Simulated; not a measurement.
Consider the hydrogenolysis of a C–O bond: `OC[Si]1(Cl)CS1` + H₂ → `C[Si]1(Cl)CS1` + H₂O.

Program: an electronic-structure code. Geometries: PBE0-D4/def2-TZVP. ΔE: electronic, gas phase. CCSD(T)/CBS adds triple-zeta CCSD(T) − MP2 to the extrapolated MP2 energy (def2 sets, frozen cores). This one scheme is used for every species. DFT in def2-TZVPP. B3LYP here is the variant with VWN-RPA as its local correlation; programs differ in this. Each species was taken in one conformer, which may not be the lowest.

(1) Is it downhill or uphill in electronic energy at CCSD(T)/CBS, and by how much? (An estimate is asked.)

(2) What do these levels give: PBE-D4, B3LYP-D4, PBE0, SCS-MP2/def2-TZVPP, HF/def2-QZVPP, MP2/CBS(def2)? (Best estimate.)

Largest T1 diagnostic among the species: 0.011.

Answers

(1) The program gave: Downhill: ΔE = -32.4 kcal/mol.

(2) The program gave: PBE-D4 -28.3, B3LYP-D4 -29.7, PBE0 -31.5, SCS-MP2/def2-TZVPP -32.0, HF/def2-QZVPP -35.3, MP2/CBS(def2) -33.2 kcal/mol.

The D4 term adds +1.6 kcal/mol with B3LYP and +0.9 kcal/mol with PBE0; it sums over pairs of atoms, weighted by their polarisabilities, and B3LYP, whose exchange is more repulsive, gets the larger term. From PBE to PBE0 (25 % exact exchange), in def2-TZVPP and without D4, ΔE moves by −2.2 kcal/mol. In def2-TZVPP, CCSD(T) changes the Hartree–Fock value by +3.5 kcal/mol (the triples alone add +1.2 kcal/mol) and MP2 changes it by +2.7 kcal/mol.

Wall-clock times of runs on species here (2 to 11 atoms): PBE0-D4/def2-TZVP vibrational analysis (2 runs), 0.15 to 0.8 s each on 2 threads; CCSD(T)/def2-TZVPP single point (4 runs), 0.1 s to 9.1 min each on 2 to 4 threads. They ran on Arm Neoverse V1 or Intel Xeon at 2.5 GHz (where recorded). Some hosts were shared with other jobs. The program was a development build.
